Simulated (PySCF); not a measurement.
Orbital gap (eV) of eight silicon and germanium compounds: PBE beside r2SCAN, computed with PySCF for isolated molecules in the bases named; differences from unrounded values. The eight are the first of their class met in an unordered collection, after screening for sound electronic states; none was chosen by its value. Each molecule has one DFT geometry for both levels.

```tsv
molecule	basis	r2SCAN	PBE	difference
silyloxysilylformaldehyde (CH₆O₂Si₂), SMILES O=C[SiH2]O[SiH3]	def2-TZVP	3.22	2.77	-0.45
C₂H₁₁NSi₃, SMILES [SiH2]1CC[SiH2]N1[SiH3]	def2-TZVP	5.84	5.22	-0.62
C3H7FSi2, SMILES C#C[SiH2][C@H](F)[SiH3]	def2-TZVP	5.88	5.40	-0.48
Si(Me)2(OH)2 (C2H8O2Si), SMILES O[Si](C)(O)C	def2-TZVP	7.47	6.41	-1.06
CH10N2Si3, SMILES N[Si@@]1([SiH3])NC[SiH2]1	def2-TZVP	4.69	4.24	-0.45
GeH₆O₂Si, SMILES [OH][GeH2][O][SiH3]	def2-TZVP	6.99	6.22	-0.77
C3H8OSi, SMILES OC1([SiH3])CC1	def2-TZVP	6.42	5.66	-0.75
C3H7NSi, SMILES [SiH3]N1C=CC1	def2-TZVP	4.82	4.41	-0.40
```

PBE lies below r2SCAN in 8 and above it in 0 of the eight; the mean signed difference is -0.62 and the largest -1.06 eV.
